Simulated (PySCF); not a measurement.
F₃OSi, charge -1, singlet, at a GFN2-xTB geometry (a state made from the parent by changing its charge) (in this run its highest filled SCF level lies above zero, so its values depend strongly on the basis, on diffuse functions most of all). Base run: M062X/STO-3G in PySCF.

Geometry (Å):
```xyz
5

O      1.6860    -0.1823     0.2088
Si     0.1885    -0.0204     0.0233
F     -0.4173     1.4560    -0.3119
F     -0.8125    -0.4087     1.2507
F     -0.5620    -0.8535    -1.1607
```
Charge -1, spin multiplicity 1.
All else is at PySCF's defaults.

Each row names what was changed in the base input (with any setting that the change needs).

```csv
change,E (Eh),HOMO (eV),HOMO-LUMO gap (eV)
base,-655.40084,3.87,13.50
functional = hf,-653.44277,0.85,20.36
functional = m06l,-655.38858,6.92,7.87
functional = b97-1,-655.29390,5.93,9.93
functional = r2scan,-655.27033,6.96,8.08
functional = hse06,-654.99870,5.97,9.55
functional = pbe; dispersion = d4,-654.85196,7.47,7.29
functional = b3lyp,-655.34905,5.93,9.74
functional = bhandhlyp,-655.28793,3.79,13.57
functional = blyp; dispersion = d3zero,-655.22272,7.65,7.29
functional = wb97x,-655.32238,3.16,15.31
"functional = lda,vwn",-651.70495,7.40,7.20
functional = tpssh,-655.42510,6.59,8.79
```

Absolute energies of different levels of theory aren't comparable as measures of quality.
